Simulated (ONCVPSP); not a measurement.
**Pseudopotential generation for technetium: ONCV, LDA (Perdew-Wang 92), scalar-relativistic.**

The input file (ONCVPSP 4.0.1):

```
# ATOM AND REFERENCE CONFIGURATION
# atsym  z   nc   nv     iexc    psfile
  Tc 43.00    6    5  -001012      upf
#
#   n    l    f
    1    0    2.00
    2    0    2.00
    2    1    6.00
    3    0    2.00
    3    1    6.00
    3    2   10.00
    4    0    2.00
    4    1    6.00
    4    2    5.00
    5    0    1.50
    5    1    0.50
#
# PSEUDOPOTENTIAL AND OPTIMIZATION
# lmax
    2
#
#   l,   rc,      ep,       ncon, nbas, qcut
    0    1.85    0.00    4    8    7.40
    1    2.20    0.00    3    8    5.40
    2    1.85    0.00    4    9    7.70
#
# LOCAL POTENTIAL
# lloc, lpopt,  rc(5),   dvloc0
    2    5    1.85    0.00
#
# VANDERBILT-KLEINMAN-BYLANDER PROJECTORs
# l, nproj, debl
    0    3    2.10
    1    3    0.40
    2    0    3.00
#
# MODEL CORE CHARGE
# icmod, fcfact, rcfact
    0    0.00    0.00
#
# LOG DERIVATIVE ANALYSIS
# epsh1, epsh2, depsh
   -4.00    5.00    0.02
#
# OUTPUT GRID
# rlmax, drl
    6.00    0.01
#
# TEST CONFIGURATIONS
# ncnf
    4
# nvcnf
#   n    l    f
    5
    4    0    2.00
    4    1    6.00
    4    2    5.00
    5    0    2.00
    5    1    0.00
#
    5
    4    0    2.00
    4    1    6.00
    4    2    5.00
    5    0    1.00
    5    1    0.00
#
    5
    4    0    2.00
    4    1    6.00
    4    2    5.00
    5    0    0.00
    5    1    0.00
#
    5
    4    0    2.00
    4    1    6.00
    4    2    5.00
    5    0    1.50
    5    1    0.00
#
```

Command:

```bash
oncvpsp.x < Tc.dat > Tc.out
```

Output (shortened: citation, most of the input echo, consistency checks and plot data are left out):

```
ONCVPSP  (Optimized Norm-Conservinng Vanderbilt PSeudopotential)
scalar-relativistic version 4.0.1

#   n    l    f        energy (Ha)
    1    0    2.00    -7.6589899E+02
    2    0    2.00    -1.0932219E+02
    2    1    6.00    -9.7916602E+01
    3    0    2.00    -1.9043687E+01
    3    1    6.00    -1.5299905E+01
    3    2   10.00    -9.2211738E+00
    4    0    2.00    -2.7247332E+00
    4    1    6.00    -1.6961209E+00
    4    2    5.00    -2.7628341E-01
    5    0    1.50    -2.1123440E-01
    5    1    0.50    -7.0279012E-02

Reference configufation results
  iterations    24
  all-electron total energy (Ha)   -4.28118911D+03

Begin loop to  construct optimized pseudo wave functions
and semi-local pseudopoentials for all angular momenta

   Wellstate for l =  0  n =  6
     eigenvalue =   1.8888
     asymptotic potential =   2.3888
     half-point radius =  3.0432

Calculating optimized projector #   1

 for l=   0

    Fraction of norm inside rc  0.970759
    Optimizing pswf for qcut=   7.39 a_B^-1,  ecut=  27.31 Ha
    Residual kinetic energy error=  2.01D-07 Ha

    Energy error per electron        Cutoff
         Ha          eV             Ha
         0.01000     0.27211       12.02
         0.00100     0.02721       16.96
         0.00010     0.00272       20.61
         0.00001     0.00027       23.31

Calculating optimized projector #   2

 for l=   0

    Fraction of norm inside rc  0.084269
    Optimizing pswf for qcut=   7.39 a_B^-1,  ecut=  27.31 Ha
    Residual kinetic energy error=  5.33D-07 Ha

    Energy error per electron        Cutoff
         Ha          eV             Ha
         0.01000     0.27211        8.00
         0.00100     0.02721       15.83
         0.00010     0.00272       20.35
         0.00001     0.00027       23.68

Calculating optimized projector #   3

 for l=   0

    Fraction of norm inside rc  0.185226
    Optimizing pswf for qcut=   7.39 a_B^-1,  ecut=  27.31 Ha
    Residual kinetic energy error=  6.78D-06 Ha

    Energy error per electron        Cutoff
         Ha          eV             Ha
         0.01000     0.27211       14.50
         0.00100     0.02721       20.30
         0.00010     0.00272       24.06
         0.00001     0.00027       26.96

   Wellstate for l =  1  n =  6
     eigenvalue =   0.3297
     asymptotic potential =   0.8297
     half-point radius =  7.8531

Calculating optimized projector #   1

 for l=   1

    Fraction of norm inside rc  0.977571
    Optimizing pswf for qcut=   5.40 a_B^-1,  ecut=  14.58 Ha
    Residual kinetic energy error=  1.42D-05 Ha

    Energy error per electron        Cutoff
         Ha          eV             Ha
         0.01000     0.27211        9.19
         0.00100     0.02721       11.31
         0.00010     0.00272       13.22
         0.00001     0.00027       15.99

Calculating optimized projector #   2

 for l=   1

    Fraction of norm inside rc  0.054357
    Optimizing pswf for qcut=   5.40 a_B^-1,  ecut=  14.58 Ha
    Residual kinetic energy error=  4.19D-06 Ha

    Energy error per electron        Cutoff
         Ha          eV             Ha
         0.01000     0.27211        6.68
         0.00100     0.02721        9.72
         0.00010     0.00272       12.02
         0.00001     0.00027       13.95

Calculating optimized projector #   3

 for l=   1

    Fraction of norm inside rc  0.081378
    Optimizing pswf for qcut=   5.40 a_B^-1,  ecut=  14.58 Ha
    Residual kinetic energy error=  8.32D-06 Ha

    Energy error per electron        Cutoff
         Ha          eV             Ha
         0.01000     0.27211        7.46
         0.00100     0.02721       10.34
         0.00010     0.00272       12.60
         0.00001     0.00027       14.47

Calculating optimized projector #   1

 for l=   2

    Fraction of norm inside rc  0.653098
    Optimizing pswf for qcut=   7.71 a_B^-1,  ecut=  29.70 Ha
    Residual kinetic energy error=  1.51D-06 Ha

    Energy error per electron        Cutoff
         Ha          eV             Ha
         0.01000     0.27211       15.91
         0.00100     0.02721       20.62
         0.00010     0.00272       24.37
         0.00001     0.00027       27.19

Construct Vanderbilt / Kleinmman-Bylander projectors

B matrix Hermiticity error, ll=   0
   1   2    2.5346E-04
   1   3   -6.3203E-04
   2   3    1.1405E-04

  Orthonormal projector coefficients  8.1137E+00  1.6051E+00 -5.2310E-01

B matrix Hermiticity error, ll=   1
   1   2    9.7571E-05
   1   3   -1.4128E-04
   2   3    7.4605E-06

  Orthonormal projector coefficients -3.7513E+00  2.2327E+00 -3.6938E-01

Pseudoatom total energy  -80.417298

Diagnostic tests using Vanderbilt-Kleinman-Bylander pseudopotentials
  1 or more projectors used as specified by nproj input data

   l    rcore       rmatch      e in        delta e   norm test  slope test

   0   1.8589039   1.9153442  -2.7247332   0.0000021   1.0001806   1.0001659
   0   1.8589039   1.9153442  -0.2112344   0.0000024   1.0000300   1.0000236
   0   1.8589039   1.9153442   1.8887656   0.0000280   1.0002213   1.0002213

   1   2.2110490   2.2781813  -1.6961209  -0.0000152   1.0000681   1.0000550
   1   2.2110490   2.2781813  -0.0702790   0.0000004   1.0000118   1.0000225
   1   2.2110490   2.2781813   0.3297210  -0.0000153   1.0001242   1.0001242

   2   1.8589039   1.9153442  -0.2762834  -0.0000013   0.9999997   1.0000071

 Testing for bound ghosts
   n   l    E NL Schr. Eq   E Basis Diag.   E Cutoff

   1   0       -2.724731       -2.724731    101.68
   2   0       -0.211232       -0.179641    101.68

   2   1       -1.696136       -1.696124     81.39
   3   1       -0.070279       -0.030692     81.39

 Testing for highly-localized positive-energy ghosts
       l    <radius>/rc     E Basis Diag.   E Cutoff

Test configuration 0

   n   l     f        eae           eps        diff
   1   0  2.0000 -765.89899440
   2   0  2.0000 -109.32219265
   2   1  6.0000  -97.91660204
   3   0  2.0000  -19.04368729
   3   1  6.0000  -15.29990453
   3   2 10.0000   -9.22117379
   4   0  2.0000   -2.72473316   -2.72473109    2.07D-06
   4   1  6.0000   -1.69612092   -1.69613613   -1.52D-05
   4   2  5.0000   -0.27628341   -0.27628466   -1.26D-06
   5   0  1.5000   -0.21123440   -0.21123204    2.36D-06
   5   1  0.5000   -0.07027901   -0.07027861    4.00D-07

    Total energies and differences
      AE_ref= -4.28118911D+03  AE_tst= -4.28118911D+03  dif=  0.00D+00
      PS_ref= -8.04172977D+01  PS_tst= -8.04172977D+01  dif= -8.53D-14
      PSP excitation error=  8.53D-14

Test configuration 1

   n   l     f        eae           eps        diff
   1   0  2.0000 -765.87129958
   2   0  2.0000 -109.29515555
   2   1  6.0000  -97.88955784
   3   0  2.0000  -19.01634009
   3   1  6.0000  -15.27256790
   3   2 10.0000   -9.19389937
   4   0  2.0000   -2.69707619   -2.69683958    2.37D-04
   4   1  6.0000   -1.66844660   -1.66833783    1.09D-04
   4   2  5.0000   -0.25032538   -0.25033205   -6.67D-06
   5   0  2.0000   -0.19327018   -0.19326045    9.73D-06

    Total energies and differences
      AE_ref= -4.28118911D+03  AE_tst= -4.28125862D+03  dif= -6.95D-02
      PS_ref= -8.04172977D+01  PS_tst= -8.04868185D+01  dif= -6.95D-02
      PSP excitation error=  5.04D-06

Test configuration 2

   n   l     f        eae           eps        diff
   1   0  2.0000 -766.15338709
   2   0  2.0000 -109.57417586
   2   1  6.0000  -98.16878486
   3   0  2.0000  -19.29603632
   3   1  6.0000  -15.55224968
   3   2 10.0000   -9.47334542
   4   0  2.0000   -2.97773637   -2.97816462   -4.28D-04
   4   1  6.0000   -1.94938962   -1.94967733   -2.88D-04
   4   2  5.0000   -0.52575309   -0.52577950   -2.64D-05
   5   0  1.0000   -0.43066209   -0.43068116   -1.91D-05

    Total energies and differences
      AE_ref= -4.28118911D+03  AE_tst= -4.28094904D+03  dif=  2.40D-01
      PS_ref= -8.04172977D+01  PS_tst= -8.01771920D+01  dif=  2.40D-01
      PSP excitation error= -4.47D-05

Test configuration 3

   n   l     f        eae           eps        diff
   1   0  2.0000 -766.47719497
   2   0  2.0000 -109.89356103
   2   1  6.0000  -98.48846917
   3   0  2.0000  -19.61597348
   3   1  6.0000  -15.87216129
   3   2 10.0000   -9.79295519
   4   0  2.0000   -3.29737367   -3.29892419   -1.55D-03
   4   1  6.0000   -2.26878829   -2.26968416   -8.96D-04
   4   2  5.0000   -0.83557524   -0.83569682   -1.22D-04

    Total energies and differences
      AE_ref= -4.28118911D+03  AE_tst= -4.28039064D+03  dif=  7.98D-01
      PS_ref= -8.04172977D+01  PS_tst= -7.96186401D+01  dif=  7.99D-01
      PSP excitation error= -1.93D-04

Test configuration 4

   n   l     f        eae           eps        diff
   1   0  2.0000 -766.00645627
   2   0  2.0000 -109.42894158
   2   1  6.0000  -98.02343602
   3   0  2.0000  -19.15047707
   3   1  6.0000  -15.40669897
   3   2 10.0000   -9.32792074
   4   0  2.0000   -2.83183738   -2.83188082   -4.34D-05
   4   1  6.0000   -1.80340364   -1.80347020   -6.66D-05
   4   2  5.0000   -0.38300791   -0.38301834   -1.04D-05
   5   0  1.5000   -0.30845962   -0.30845678    2.84D-06

    Total energies and differences
      AE_ref= -4.28118911D+03  AE_tst= -4.28113354D+03  dif=  5.56D-02
      PS_ref= -8.04172977D+01  PS_tst= -8.03617215D+01  dif=  5.56D-02
      PSP excitation error= -1.26D-05
```

The run took about 5 s on one core of a shared server CPU.
